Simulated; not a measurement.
Problem. Np+, 92 electrons, occupied as [Rn] 5f(up 4, down 0) 6d1 7s1. Calculated with a radial shooting solver on a logarithmic mesh with Libxc functionals: scalar-relativistic Kohn-Sham, PBE, spin-polarised, spherical densities, point nucleus; open shells are filled with parallel spins first (spin-orbit coupling, left out, can overturn this in heavy ions). Some entries of the table are withheld. Estimate them.

orbital,occ.,eigenvalue (hartree),<r^2> (bohr^2)
1s up,1,-4381.845,0.0002532
1s down,1,-4381.845,0.0002532
2s up,1,-822.8857,0.003780
2s down,1,-822.8848,0.003780
2p up,3,-680.5093,0.003405
2p down,3,-680.5085,0.003405
3s up,1,-208.7049,0.02422
3s down,1,-208.6909,0.02422
3p up,3,-169.3141,0.02611
3p down,3,-169.2995,0.02611
3d up,5,-135.8543,0.02177
3d down,5,-135.8427,0.02176
4s up,1,-53.73045,0.1116
4s down,1,-53.72082,0.1116
4p up,3,-40.87661,0.1308
4p down,3,-40.86857,0.1307
4d up,5,-28.18314,0.1425
4d down,5,-28.17429,0.1425
4f up,7,-14.80252,0.1411
4f down,7,-14.78863,0.1410
5s up,1,-12.21666,0.4765
5s down,1,-12.16942,0.4749
5p up,3,-8.23202,0.6081
5p down,3,-8.16896,0.6053
5d up,5,-4.09826,0.8448
5d down,5,-4.01840,0.8402
6s up,1,-2.09508,2.298
6s down,1,-2.00317,2.312
6p up,3,(1),3.541
6p down,3,(2),3.578
5f up,4,-0.41461,2.395
7s up,1,-0.36674,(3)
5f down,0,-0.32406,2.475
6d up,1,-0.31307,9.551
7s down,0,-0.30381,(4)
6d down,0,-0.24536,9.912

Solution. 
(1) 6p up eigenvalue (hartree): -1.13690
(2) 6p down eigenvalue (hartree): -1.05491
(3) 7s up <r^2> (bohr^2): 14.80
(4) 7s down <r^2> (bohr^2): 15.10

Cost: the run behind this took 0.43 s (wall time) on one thread (processor not recorded).
